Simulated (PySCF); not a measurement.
Order these species by their calculated properties.

All species are isolated and taken at one optimised geometry, non-relativistic unless stated. Electronic properties by PySCF.

Dipoles, sizes and rotational constants follow the conformer. The torsions of the flexible species, by atom-mapped SMILES:
- `[CH:1]#[C:2][c:3]1[cH:4][cH:5][cH:6][c:7]([O:8][CH3:9])[cH:10]1`: C6–C7–O8–C9 180°
- `[CH3:1][C:2]([CH3:3])([CH2:4][F:5])[CH2:6][SiH2:7][PH2:8]`: C1–C2–C4–F5 -174°, C1–C2–C6–Si7 75°, C2–C6–Si7–P8 -46°, H–P8–Si7–C6 -71°, H–P8–Si7–C6 -164°
- `[O:1]=[CH:2]/[CH:3]=[CH:4]/[c:5]1[cH:6][cH:7][cH:8][cH:9][cH:10]1`: O1–C2–C3–C4 180°, C3–C4–C5–C6 0°
- `[CH3:1][c:2]1[cH:3][cH:4][c:5]([C:6](=[O:7])[Cl:8])[cH:9][cH:10]1`: C4–C5–C6–O7 0°
- `[CH3:1][NH:2][Si@H:3]([NH2:4])[CH2:5][SiH2:6][SiH3:7]`: C1–N2–Si3–N4 -55°, N2–Si3–C5–Si6 177°, Si3–C5–Si6–Si7 -61°, H–N4–Si3–N2 -62°, H–N4–Si3–N2 75°
- `[CH3:1][O:2][C@@:3]1([C:4](=[O:5])[F:6])[CH2:7][C@:8]1([F:9])[C:10]([F:11])([F:12])[F:13]`: C1–O2–C3–C4 70°, O2–C3–C4–O5 -13°, C7–C8–C10–F11 128°
- `[CH:1]#[C:2][c:3]1[cH:4][cH:5][c:6]([O:7][CH3:8])[cH:9][cH:10]1`: C5–C6–O7–C8 0°

The conformers of `Cl[C@]12C[C@@H]3[C@H](C1)[C@@H]3C2` aren't listed.

(1) Rank by dipole moment, highest first (PBE0/pcSseg-1 at GFN2-xTB geometries).
A. `N#Cc1cc2nn[nH]c2cc1[SiH3]`
B. `C#Cc1cccc(OC)c1`
C. `CN[Si@H](N)C[SiH2][SiH3]`
D. `CC(C)(CF)C[SiH2]P`
E. `c1(C)ccc(C(=O)Cl)cc1`
F. `O=C/C=C/c1ccccc1`

(2) Rank by smallest rotational constant, highest first (GFN2-xTB).
A. `FCl` (ClF)
B. `Cc1ccc(C(=O)Cl)cc1` (C8H7ClO)
C. `CO[C@@]1(C(=O)F)C[C@]1(F)C(F)(F)F` (C6H5F5O2)
D. `CC(C)(CF)C[SiH2]P` (C5H14FPSi)
E. `C#Cc1cccc(OC)c1` (C9H8O)
F. `N#CC1=CC2=C(C=C1[SiH3])NN=N2` (C7H6N4Si)

(3) Rank by HOMO energy, highest first (PBE0/pcSseg-1 at GFN2-xTB geometries).
A. `CN[Si@H](N)C[SiH2][SiH3]` (C2H14N2Si3)
B. `O=C/C=C/c1ccccc1` (C9H8O)
C. `FCl` (ClF)
D. `C#Cc1cccc(OC)c1` (C9H8O)
E. `C#Cc1ccc(OC)cc1` (C9H8O)

(4) Rank by HOMO–LUMO gap, highest first (PBE0/pcSseg-1 at GFN2-xTB geometries).
A. `Cl[C@]12C[C@@H]3[C@H](C1)[C@@H]3C2`
B. `C#Cc1ccc(OC)cc1`
C. `CC(C)(CF)C[SiH2]P`
D. `O=C/C=C/C1=CC=CC=C1`

(5) Give the two extremes of that set in kcal/mol.

## Answers

(1) A (5.54 D), E (4.82 D), F (4.60 D), C (2.71 D), D (1.75 D), B (1.19 D).

(2) A (14.517 GHz), D (0.772 GHz), E (0.694 GHz), C (0.592 GHz), B (0.527 GHz), F (0.435 GHz).

(3) E (-6.32 eV), D (-6.54 eV), A (-6.67 eV), B (-7.16 eV), C (-9.62 eV).

(4) A (9.11 eV), C (8.03 eV), B (5.64 eV), D (4.85 eV).

(5) `O=C/C=C/c1ccccc1`: 112 kcal/mol; `Cl[C@]12C[C@@H]3[C@H](C1)[C@@H]3C2`: 210 kcal/mol.

Cost: 10 timed runs behind this (PBE0/pcSseg-1 NMR shielding; inputs of 2 to 22 atoms) needed 1.8 s to 2.9 min of wall time each (median 72 s), on one thread of Arm Neoverse V1 or Intel Xeon at 2.5 GHz (where recorded). Some hosts were shared with other jobs.
